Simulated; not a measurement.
The gradient vanishes at this geometry of CoH2, reached from a start meant as the bent dihydride H–Co–H. The relaxation first levelled off near the dihydride, then jumped up in energy at almost the same geometry, apparently onto another SCF solution. Only after that did an H–H bond form, so the path is no evidence that the dihydride collapses by itself. The final structure is a side-on dihydrogen complex, Co(H2) (point group C2v).

```xyz
3

Co    -0.0290    -0.0524    -1.0729
H      0.4166     0.0192     0.5259
H     -0.3876     0.0332     0.5470
```
Charge 0, spin multiplicity 2.

Question: Is this stationary point a minimum or a saddle point for frozen-core CCSD(T)/def2-TZVP, unrestricted as run? Give the evidence from the Hessian.

Answer: Minimum. Harmonic wavenumbers (cm⁻¹): 730, 1387, 3426. This is a local minimum of the doublet, which need not be the ground state. <S²> of the reference determinant is 1.75 against 0.75 for a pure state, so the energy is that of a mixture of spin states. Frozen core orbitals: 5, fewer than the noble-gas cores hold. The T1 diagnostic is 0.049, a warning sign for a single-reference method.
